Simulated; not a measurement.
Relative stability

Two relaxed structures of CH3OSSi (charge -1), closed shell (PBE0-D4/def2-TZVPD; forces vanish, vibrations not checked).

A:

```
7
angstrom
C -0.4468 1.1769 -0.1909
Si 0.2212 -0.4113 -0.1345
O -0.5874 -1.7613 0.4315
S 0.8130 -1.7431 1.5158
H -1.0927 1.6089 0.5666
H -0.0126 1.8784 -0.8995
H 1.1052 -0.7485 -1.2890
```

B:

```xyz
7
angstrom
C -0.0901 0.8347 0.0204
Si -0.2950 -0.6261 -0.9184
O -0.1478 -1.9823 0.1790
S 0.1949 -1.9274 1.7833
H -0.0104 0.9694 1.0994
H -0.0931 1.7773 -0.5316
H 1.0335 -0.8637 1.7968
```

Program: an electronic-structure code. Basis: def2-TZVPPD. Cores are frozen in the correlated methods. B3LYP uses VWN-RPA correlation.

(1) Which structure is lower at CCSD(T), and by how much? (To be estimated.)

T1 diagnostic: at most 0.017.

Answers

(1) Computed: A, by 0.734 eV (electronic energy, against the other). By their contacts, A is CH₃OSSi ([CH2][SiH]1[O][S]1), total charge -1 and B is CH₃OSSi ([CH2][Si][O][SH]), total charge -1.

All methods give the same order:

```json
{"method": "PBE-D4", "E(B) − E(A) (eV)": "0.714"}
{"method": "r2SCAN-D4", "E(B) − E(A) (eV)": "0.836"}
{"method": "PBE0-D4", "E(B) − E(A) (eV)": "0.778"}
{"method": "B3LYP-D4", "E(B) − E(A) (eV)": "0.658"}
{"method": "wB97M-V", "E(B) − E(A) (eV)": "0.735"}
{"method": "HF", "E(B) − E(A) (eV)": "0.708"}
{"method": "MP2", "E(B) − E(A) (eV)": "0.875"}
{"method": "CCSD", "E(B) − E(A) (eV)": "0.728"}
{"method": "CCSD(T)", "E(B) − E(A) (eV)": "0.734"}
```

Labels in which every atom is bracketed show which atoms are joined, not bond orders.

For scale, one of the runs: CCSD(T)/def2-TZVPPD, 227 basis functions, launched by `dft run in.yaml --threads 2 --pin off --events-out ev --progress --plain --max-ram 4352MiB`. Time: 110 s of wall clock on 2 CPU threads of an Arm Neoverse V2; the host was shared. Peak host memory: 3.6 GiB.
